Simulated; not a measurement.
All-electron atom: the gallium ion Ga+ in [Ar] 3d10 4s2.

Calculated with a radial shooting solver on a logarithmic mesh with Libxc functionals: Dirac Kohn-Sham, XLYP, spin-unpolarised, spherical densities, finite nucleus; Fermi nuclear charge, rms radius 3.9973 fm.

Energy parts (hartree):
part                       energy
total                 -1944.48502
kinetic                1983.21040
electron-nucleus      -4681.99874
Hartree                 830.35161
exchange-correlation    -76.04830

Orbitals (lengths in bohr, moments of r in powers of bohr; <r^-3> diverges for s and p1/2; r(max) is where P^2 peaks; r(90%) holds 90 % of the orbital's charge):
\begin{tabular}{lrrrrrr}
orbital & occ. & eigenvalue (hartree) & r(90%) & <1/r> & r(max) & <r^-3> \\ \hline
1s1/2 & 2 & -376.2997 & 0.0868 & 31.31 & 0.03178 & - \\
2s1/2 & 2 & -46.69149 & 0.337 & 6.884 & 0.1825 & - \\
2p1/2 & 2 & -41.37606 & 0.308 & 6.845 & 0.1444 & - \\
2p3/2 & 4 & -40.35860 & 0.313 & 6.670 & 0.1473 & 861.3 \\
3s1/2 & 2 & -5.73820 & 0.977 & 2.193 & 0.5644 & - \\
3p1/2 & 2 & -4.02120 & 1.04 & 2.063 & 0.5609 & - \\
3p3/2 & 4 & -3.88759 & 1.05 & 2.020 & 0.5693 & 113.9 \\
3d3/2 & 4 & -1.01557 & 1.39 & 1.658 & 0.5307 & 11.95 \\
3d5/2 & 6 & -0.99855 & 1.40 & 1.646 & 0.5336 & 11.61 \\
4s1/2 & 2 & -0.60234 & 3.35 & 0.5881 & 1.844 & - \\
4p1/2 & 0 & -0.34072 & 4.40 & 0.4511 & 2.295 & - \\
4p3/2 & 0 & -0.33454 & 4.46 & 0.4438 & 2.332 & 5.318 \\
\end{tabular}

The highest occupied level is 4s1/2 at -16.390 eV. The electron density at the nucleus is 2.827e+04 e/bohr^3. For comparison, the ionisation energy in NIST's Atomic Spectra Database is 20.515 eV (measured). In exact Kohn-Sham theory the highest level is minus the ionisation energy, but local and semilocal functionals leave it too shallow, through self-interaction and a potential that decays too fast; potentials with the right tail come closer. The density falls to 0.001 e/bohr^3 at r = 3.75 bohr.

Cost: the calculation behind this needed 0.17 s of wall time on one thread (processor not recorded).
